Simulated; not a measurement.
Results of a calculation; reference values are marked as such.
Problem. Species: neutral americium. Configuration: [Rn] 5f7 7p2 (not the ground configuration). Level of theory: scalar-relativistic Kohn-Sham, PBE, spin-unpolarised, spherical densities, finite nucleus; Fermi nuclear charge, rms radius 5.9048 fm (a radial shooting solver on a logarithmic mesh with Libxc functionals). Some entries of the table are withheld. Estimate them.

orbital,occ.,eigenvalue (hartree),r(max) (bohr)
1s,2,-4608.466,0.007663
2s,2,-872.5454,0.04596
2p,6,-717.0698,0.03962
3s,2,-222.6491,0.1303
3p,6,-179.7996,(1)
3d,10,-144.3164,0.1096
4s,2,-57.84070,0.2897
4p,6,-43.85375,(2)
4d,10,-30.36758,0.3138
4f,14,-16.30620,0.2709
5s,2,-13.05894,0.5968
5p,6,(3),0.6645
5d,10,-4.19571,0.7467
6s,2,-1.97633,1.266
6p,6,-0.95359,1.528
5f,7,-0.20387,0.9565
7p,2,-0.08245,4.880

Solution. 
(1) 3p r(max) (bohr): 0.1339
(2) 4p r(max) (bohr): 0.3111
(3) 5p eigenvalue (hartree): -8.66438

The run behind this took 0.2 s on one thread (processor not recorded).
